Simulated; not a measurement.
Consider the isomerisation: `N[CH]([SiH3])[GeH3]` → `N[SiH2][CH2][GeH3]`.

Isolated molecules relaxed with PBE0-D4/def2-TZVP; ΔE leaves out vibrations. CCSD(T)/CBS is the MP2 limit (def2-TZVPP, def2-QZVPP) plus CCSD(T) − MP2 in def2-TZVPP, frozen cores. DFT in def2-TZVPP. For Ge outer-core shells are correlated without core-valence functions, which leaves a few kJ/mol of doubt a bond. Scalar relativity is left out up to krypton. One conformer a species, not always the lowest.

Question: Is it downhill or uphill in electronic energy at CCSD(T)/CBS, and by how much? (An estimate is asked.)

Answer: Computed: Downhill: ΔE = -150.0 kJ/mol.

Question: What do these levels give: PBE0-D4, SCS-MP2/def2-TZVPP, CCSD/def2-TZVPP, SCS-MP2/def2-QZVPP, HF/CBS(def2), MP2/CBS(def2)? (Estimate.)

Answer: the program gave: PBE0-D4 -144.9, SCS-MP2/def2-TZVPP -151.0, CCSD/def2-TZVPP -149.7, SCS-MP2/def2-QZVPP -152.8, HF/CBS(def2) -158.5, MP2/CBS(def2) -156.0 kJ/mol.

Largest T1 diagnostic among the species: 0.011.

In def2-TZVPP, CCSD(T) changes the Hartree–Fock value by +9.8 kJ/mol (the triples alone add +1.8 kJ/mol) and MP2 changes it by +3.7 kJ/mol. From PBE to PBE0 (25 % exact exchange), in def2-TZVPP and without D4, ΔE moves by −6.0 kJ/mol.

Wall-clock times of runs on species here (13 atoms): PBE0-D4/def2-TZVPP single point (2 runs), 3.4 to 3.9 s each; CCSD(T)/def2-TZVPP single point (2 runs), 2.9 to 3.9 min each. They ran on 4 threads of Arm Neoverse V2 or Intel Xeon Platinum 8259CL. The hosts were shared with other jobs. The program was a development build.
